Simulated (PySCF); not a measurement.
# Spin-rotation constants: SMILES C=NC[SiH2]C(=C)C, C5H11NSi

Cartesian coordinates in Å; atom numbers follow the order of the lines, from 1:
```xyz
18

C     2.621    1.178    0.078
N     1.629    0.501    0.434
C     1.488   -0.852    0.037
Si    0.074   -0.979   -1.266
C    -1.500   -0.217   -0.556
C    -2.578   -0.939   -0.278
C    -1.464    1.260   -0.302
H     2.674    2.215    0.376
H     3.455    0.788   -0.518
H     1.197   -1.428    0.917
H     2.416   -1.279   -0.374
H    -0.109   -2.402   -1.575
H     0.503   -0.243   -2.464
H    -2.616   -2.001   -0.456
H    -3.471   -0.499    0.140
H    -2.380    1.605    0.174
H    -0.614    1.500    0.333
H    -1.334    1.796   -1.242
```

Computed, not measured: GIAO B3LYP/pcSseg-1 magnetisability, rotational g tensor and spin-rotation constants, non-relativistic, gas phase in PySCF 2.14.0. Geometry: GFN2-xTB.

**Question.** Give the nuclear spin-rotation constants along the inertial axes (H = +C I·J) beside the isotropic shieldings.

**Answer.** Rotational constants 3.5661, 1.3380, 1.0985 GHz. A star marks the isotopologue with that one atom substituted, in its own axes.
| atom | isotope | Caa (kHz) | Cbb (kHz) | Ccc (kHz) | mean (kHz) | σ (ppm) |
| --- | --- | --- | --- | --- | --- | --- |
| N2 | 14N | 0.803 | 0.415 | 0.100 | 0.439 | -148.0 |
| H8 | 1H | -0.279 | 0.107 | -0.110 | -0.094 | 24.8 |
| H9 | 1H | -0.080 | 0.006 | -0.079 | -0.051 | 24.2 |
| H10 | 1H | -0.313 | -0.156 | 0.060 | -0.136 | 27.6 |
| H11 | 1H | -0.097 | -0.034 | -0.122 | -0.084 | 28.5 |
| H12 | 1H | -0.266 | 0.041 | -0.103 | -0.109 | 27.5 |
| H13 | 1H | -0.302 | -0.129 | 0.041 | -0.130 | 27.8 |
| H14 | 1H | -0.301 | 0.092 | -0.115 | -0.108 | 26.2 |
| H15 | 1H | -0.052 | 0.003 | -0.112 | -0.054 | 25.9 |
| H16 | 1H | -0.162 | -0.048 | -0.114 | -0.108 | 30.0 |
| H17 | 1H | 0.013 | -0.108 | -0.091 | -0.062 | 28.6 |
| H18 | 1H | -0.403 | -0.137 | 0.032 | -0.169 | 30.0 |
| C1 | 13C* | 1.113 | 0.652 | 0.271 | 0.679 | 30.2 |
| C3 | 13C* | 0.813 | 0.214 | 0.265 | 0.431 | 123.8 |
| Si4 | 29Si* | -2.051 | -0.837 | -0.686 | -1.191 | 369.9 |
| C5 | 13C* | 1.297 | 0.717 | 0.194 | 0.736 | 26.8 |
| C6 | 13C* | 1.053 | 0.638 | 0.215 | 0.635 | 48.7 |
| C7 | 13C* | 0.640 | 0.187 | 0.199 | 0.342 | 152.1 |

For the geometry as given, no vibrational averaging.

**Question.** How do the rotational constants and the g tensor change when H8, H9, H10, H11, H12, H13, H14, H15, H16, H17, H18 are replaced by deuterium?

**Answer.** Constants 2.8139, 1.1450, 0.9337 GHz; g -0.0432, -0.0147, -0.0074, against -0.0542, -0.0172, -0.0090 before.

Time and hardware: the PySCF run behind this (18 atoms in its input) took 68 s (wall time) on one thread of Arm Neoverse N1, with a peak memory of 0.81 GiB. The host was shared, so the time is rough.
